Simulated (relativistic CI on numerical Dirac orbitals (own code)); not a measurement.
**Crystal-field levels of Pa⁴⁺, 5f**

Calculated by Dirac-Coulomb-Breit CI, separate exchange-only KLI orbitals for each configuration, QED by a radiative potential, valence Slater integrals scaled by 0.8, one configuration in a parametric crystal field (own radial code).

Field parameters in Wybourne normalisation; cubic f-shell fields have B⁴₄ = √(5/14) B⁴₀ and B⁶₄ = −√(7/2) B⁶₀. The field is a parameter set, without covalency.

S is read from ⟨S²⟩ = S(S + 1).

Levels (cm⁻¹, degeneracy): 0 (4), 1099 (2), 5260 (2), 5754 (4), 7081 (2).

Q: Which field gives this pattern?
A. Oh, B40 = 1160, B60 = 2440 cm⁻¹
B. Oh, B40 = -3160, B60 = 1180 cm⁻¹
C. Oh, B40 = -4190, B60 = 430 cm⁻¹

A: C. Oh, B40 = -4190, B60 = 430 cm⁻¹, ground level with S = 0.50.
